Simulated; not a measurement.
Reactions of C$_{3}$H$_{9}$BSi (`BC(=C)[SiH2]C`).

Isolated molecules relaxed with PBE0-D4/def2-TZVP; ΔE leaves out vibrations. CCSD(T)/CBS adds triple-zeta CCSD(T) − MP2 to the extrapolated MP2 energy (def2 sets, frozen cores). This one scheme is used for every species. DFT in def2-TZVPP. One conformer a species, not always the lowest. Close contacts that the SMILES don't draw, and that count in the energies: Cl···B 2.17 Å in `C[SiH2]BCCl`.

```json
{"reaction": "`BC(=C)[SiH2]C` + `[SiH3]S` → `C[SiH2][SiH2]S` + `BC=C`", "CCSD(T)/CBS(def2) (kJ/mol)": "-2"}
{"reaction": "`BC(=C)[SiH2]C` + `CBS` → `CBS[SiH2]C` + `BC=C`", "CCSD(T)/CBS(def2) (kJ/mol)": "-58"}
{"reaction": "`BC(=C)[SiH2]C` + H₂ → `BC=C` + `C[SiH3]`", "CCSD(T)/CBS(def2) (kJ/mol)": "-18"}
{"reaction": "`BC(=C)[SiH2]C` + `CCO` → `CCO[SiH2]C` + `BC=C`", "CCSD(T)/CBS(def2) (kJ/mol)": "?"}
{"reaction": "`BC(=C)[SiH2]C` + `BCCl` → `C[SiH2]BCCl` + `BC=C`", "CCSD(T)/CBS(def2) (kJ/mol)": "7"}
{"reaction": "`BC(=C)[SiH2]C` + `BS` → `BS[SiH2]C` + `BC=C`", "CCSD(T)/CBS(def2) (kJ/mol)": "?"}
```

**Question.** Fill in the missing values. (An estimate is asked.)

**Answer.** The program gave: `BC(=C)[SiH2]C` + `CCO` → `CCO[SiH2]C` + `BC=C`: -94.2 kJ/mol; `BC(=C)[SiH2]C` + `BS` → `BS[SiH2]C` + `BC=C`: -54.3 kJ/mol.

Largest T1 diagnostic: 0.015, for `BS`.

Wall-clock times of runs on species here: PBE0-D4/def2-TZVP vibrational analysis (12 runs), 0.15 s to 5.9 min each. They ran on 2 to 4 threads of various AMD EPYC, Arm Neoverse and Intel Xeon processors (where recorded). Some shared hosts; development build.
